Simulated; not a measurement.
The thallium ion Tl75+, configuration [He] 2s2 2p1 3s1 (not the ground configuration).

Calculated with a radial shooting solver on a logarithmic mesh with Libxc functionals: Dirac Kohn-Sham, exchange-only PBE, spin-unpolarised, spherical densities, point nucleus; open shells fill j = l - 1/2 first.

Energy parts (hartree):
total: -10196.6178
kinetic: 12764.3260
electron-nucleus: -23220.2922
Hartree: 354.6691
exchange: -95.3207

Orbitals (lengths in bohr, moments of r in powers of bohr; r(max) is where P^2 peaks; r(90%) holds 90 % of the orbital's charge):
orbital  occ.  eigenvalue (hartree)   r(max)      <r^2>  <1/r>  r(90%)
1s1/2       2             -3480.622  0.01001  0.0003662  99.76  0.0298
2s1/2       2             -852.5017  0.05707   0.005153  25.58   0.103
2p1/2       1             -841.1042  0.04154   0.003571  25.43  0.0890
2p3/2       0             -757.6938  0.04875   0.004601  20.50  0.0995
3s1/2       1             -360.7363   0.1498    0.02777  10.57   0.227
3p1/2       0             -356.9181   0.1373    0.02422  10.52   0.216
3p3/2       0             -332.8352   0.1495    0.02816  9.087   0.231
4s1/2       0             -196.7434   0.2913    0.09201  5.674   0.403

The highest occupied level is 3s1/2 at -9816.1 eV. The configuration is held as typed, so some empty levels lie below it. The density falls to 0.001 e/bohr^3 at r = 0.44 bohr.

Run on one thread of a shared host, so times are rough (Intel(R) Xeon(R) Platinum 8488C): 0.05 s of CPU time, 0.05 s wall, 12 iterations on 2476 mesh points.
